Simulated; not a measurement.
`C[O][In]([CH3])[F]` + `N#CC[SeH]` → `[CH3][In]([F])[SeH]` + `COCC#N`  (formal exchange of groups at the In–O bond)

Calculated with an electronic-structure code (gas phase, PBE0-D4/def2-TZVP geometries, no zero-point term in ΔE). CCSD(T)/CBS adds triple-zeta CCSD(T) − MP2 to the extrapolated MP2 energy (def2 sets, frozen cores). This one scheme is used for every species. DFT in def2-TZVPP. B3LYP here is the variant with VWN-RPA as its local correlation; programs differ in this. Elements past krypton have def2 core potentials. For In, Se outer-core shells are correlated without core-valence functions, which leaves a few kJ/mol of doubt a bond. Scalar relativity is left out up to krypton. Each species was taken in one conformer, which may not be the lowest.

| level | ΔE (kJ/mol) |
| --- | --- |
| B3LYP-D4 | -63.6 |
| CAM-B3LYP-D4 | -65.4 |
| BHLYP | -73.8 |
| CCSD/CBS(def2) | -62.5 |

(1) What does CCSD(T)/CBS give? (Estimate.)

Largest T1 diagnostic among the species: 0.016.

Results:

(1) The calculation gave: -59.9 kJ/mol. The listed levels differ from it by -3.7, -5.5, -13.9, -2.6 kJ/mol.

At CCSD(T), def2-SVP lies −19.5 kJ/mol from the extrapolated value and def2-TZVPP −1.2 kJ/mol. From r2SCAN to r2SCAN0 (25 % exact exchange), in def2-TZVPP and without D4, ΔE moves by −7.3 kJ/mol. In def2-TZVPP, CCSD(T) changes the Hartree–Fock value by +21.7 kJ/mol (the triples alone add +2.6 kJ/mol) and MP2 changes it by +25.6 kJ/mol.

CCSD(T)/CBS has its own doubt, a few kJ/mol and more with outer-core shells, so smaller differences from it don't rank the levels.

Wall times of runs on species here (7 to 11 atoms): PBE0-D4/def2-TZVPP single point (4 runs), 2.9 to 5.5 s each; B3LYP-D4/def2-TZVPP single point (4 runs), 3.5 to 7 s each; PBE0-D4/def2-TZVP relaxation (4 runs), 20 to 54 s each; PBE0-D4/def2-TZVP vibrational analysis (4 runs), 93 s to 5.5 min each. They ran on 2 to 4 threads of Arm Neoverse V2 (where recorded). Some hosts were shared, so the times are rough. The program was a development build.
